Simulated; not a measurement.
Db+, 104 electrons, occupied as [Rn] 5f14 6d2 7s2.

Calculated with a radial shooting solver on a logarithmic mesh with Libxc functionals: Dirac Kohn-Sham, PBEsol, spin-unpolarised, spherical densities, point nucleus; open shells fill j = l - 1/2 first.

Energy parts (eV):
total: -1082567.38
kinetic: 1466293.70
electron-nucleus: -2925510.75
Hartree: 393221.36
exchange-correlation: -16571.69

Orbitals (lengths in bohr, moments of r in powers of bohr; r(90%) holds 90 % of the orbital's charge):
orbital,occ.,eigenvalue (eV),<1/r>,r(90%),<r^4>,small-component weight
1s1/2,2,-161772.8,161.9,0.0208,9.209e-08,1.76e-01
2s1/2,2,-31879.97,42.30,0.0727,0.00001158,4.28e-02
2p1/2,2,-30834.53,42.03,0.0621,6.333e-06,4.29e-02
2p3/2,4,-23244.96,26.61,0.0784,0.00001577,3.38e-02
3s1/2,2,-8378.273,15.01,0.177,0.0004142,1.49e-02
3p1/2,2,-7910.157,14.85,0.169,0.0003429,1.49e-02
3p3/2,4,-6101.614,10.74,0.199,0.0006630,1.22e-02
3d3/2,4,-5414.460,10.65,0.177,0.0004050,1.21e-02
3d5/2,6,-5082.737,9.959,0.185,0.0004825,1.15e-02
4s1/2,2,-2302.304,6.407,0.368,0.007933,5.68e-03
4p1/2,2,-2085.043,6.273,0.367,0.007833,5.57e-03
4p3/2,4,-1583.339,4.870,0.424,0.01393,4.54e-03
4d3/2,4,-1256.054,4.702,0.423,0.01358,4.31e-03
4d5/2,6,-1170.208,4.458,0.438,0.01570,4.09e-03
4f5/2,6,-739.0276,4.232,0.425,0.01375,3.74e-03
4f7/2,8,-714.5101,4.141,0.433,0.01472,3.65e-03
5s1/2,2,-558.1257,2.930,0.726,0.1228,2.05e-03
5p1/2,2,-466.2805,2.808,0.750,0.1392,1.94e-03
5p3/2,4,-330.3728,2.264,0.869,0.2512,1.53e-03
5d3/2,4,-199.9539,2.049,0.956,0.3642,1.30e-03
5d5/2,6,-180.2388,1.948,0.996,0.4297,1.21e-03
6s1/2,2,-92.0367,1.235,1.57,2.713,5.26e-04
6p1/2,2,-63.0890,1.108,1.75,4.122,4.33e-04
6p3/2,4,-40.2585,0.8727,2.15,9.330,2.90e-04
5f5/2,6,-33.0880,1.485,1.38,1.704,7.46e-04
5f7/2,8,-29.7556,1.441,1.43,1.963,7.09e-04
7s1/2,2,-13.2896,0.4352,4.19,133.2,7.29e-05
6d3/2,2,-11.2235,0.5802,3.41,58.86,1.25e-04
6d5/2,0,-9.8979,0.5375,3.68,79.08,1.06e-04

The highest occupied level is 6d3/2 at -11.223 eV. Summed over all electrons, <r^2> = 71.47 bohr^2, which gives a Langevin (diamagnetic) susceptibility term of -56.6 x 10^-6 cm^3/mol. For comparison, the ionisation energy in NIST's Atomic Spectra Database is 14 eV (theoretical). In exact Kohn-Sham theory the highest level is minus the ionisation energy, but local and semilocal functionals leave it too shallow, through self-interaction and a potential that decays too fast; potentials with the right tail come closer.

Beside tabulated values, note that spin-unpolarised runs miss the spin-polarisation part of the exchange energy of open shells.

Timing: the calculation behind this needed 0.32 s of wall time on one thread (processor not recorded).
